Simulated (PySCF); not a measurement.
**What settings do to a single point of Yb(MeCOO)3**

The sound run of Yb(MeCOO)3 (singlet in the valence; each metal's 4f electrons, 13 of them, lie in its core potential, out of spins and levels) uses PySCF 2.14.0, RKS BP86, Yb lcecp-1-SVP with ECP59, O def2-SVP, C def2-SVP, H def2-SVP; non-relativistic Hamiltonian with scalar-relativistic core potentials where named; density fitting; no spin-orbit coupling, grid (50, 194), threshold 1e-8 Eh and 55 cycles, at the relaxed geometry:

```xyz
22

Yb    0.0000    0.0000   -0.0012
O     1.9932    0.2547    1.0724
O     1.9959   -0.2361   -1.0918
C     2.6449    0.0104   -0.0105
C     4.1529   -0.0053    0.0047
H     4.5598   -0.0297   -1.0222
H     4.5319    0.8750    0.5601
H     4.4930   -0.9070    0.5561
O    -1.2171    1.5988    1.0724
O    -0.7935    1.8465   -1.0918
C    -1.3315    2.2854   -0.0105
C    -2.0718    3.5992    0.0047
H    -2.2542    3.9638   -1.0222
H    -3.0237    3.4872    0.5600
H    -1.4610    4.3445    0.5561
O    -0.7761   -1.8535    1.0724
O    -1.2024   -1.6105   -1.0918
C    -1.3134   -2.2958   -0.0105
C    -2.0811   -3.5939    0.0047
H    -2.3056   -3.9340   -1.0222
H    -1.5082   -4.3622    0.5600
H    -3.0320   -3.4376    0.5561
```

There Yb1 has a Mulliken charge of 0.96 e and the dipole about the centre of mass is 0.25 D. Each run below changes one thing and starts from free metal ions and neutral atoms unless it says otherwise; with 55 cycles, smearing, a level shift and second-order steps follow where DIIS fails, and their cycles count. Energy shifts count from the sound run. On f atoms grids over 110 angular points are at least (60, 302).

```
        change        outcome  cycles  energy shift (eV)  largest force component (eV/Å)  charge on Yb1 (e)  dipole about the centre of mass (D)
 cycle limit 3  not converged       3                  –                               –                  –                                    –
grid (40, 110)      converged      11            -0.0194                            0.10               0.96                                 0.25
```

Task: One further run converged with energy shift (eV) 8.04, largest force component (eV/Å) 5.74, charge on Yb1 (e) 1.16, dipole about the centre of mass (D) 0.23. Which change was it?
A. spin (2S) set to 12, limit 62 cycles
B. start from a density of up to 30 smeared cycles (not counted)
C. all coordinates × 1.12

Result: C.

Task: And the other changes listed?

Result: 
```
                                                       change        outcome  cycles  energy shift (eV)  largest force component (eV/Å)  charge on Yb1 (e)  dipole about the centre of mass (D)
start from a density of up to 30 smeared cycles (not counted)      converged       8             0.0000                            0.01               0.96                                 0.25
                         spin (2S) set to 12, limit 62 cycles  not converged      53                  –                               –                  –                                    –
```

Forces carry noise of the integration grid, about 0.01 to 0.03 eV/Å.

No frequency check is given that shows the relaxed geometry to be a minimum, and it was reached by following one of several unstable modes of a saddle point. An lcecp potential fixes the number of 4f electrons, so in runs with it no electron can move into or out of that shell.

Cost: 7 timed runs behind this (inputs of 22 atoms; 2 unconverged or failed) lasted 4.2 to 97 s of wall time each (median 18 s), on 4 threads of Arm Neoverse V2. The hosts were shared with other jobs, which can slow a run.
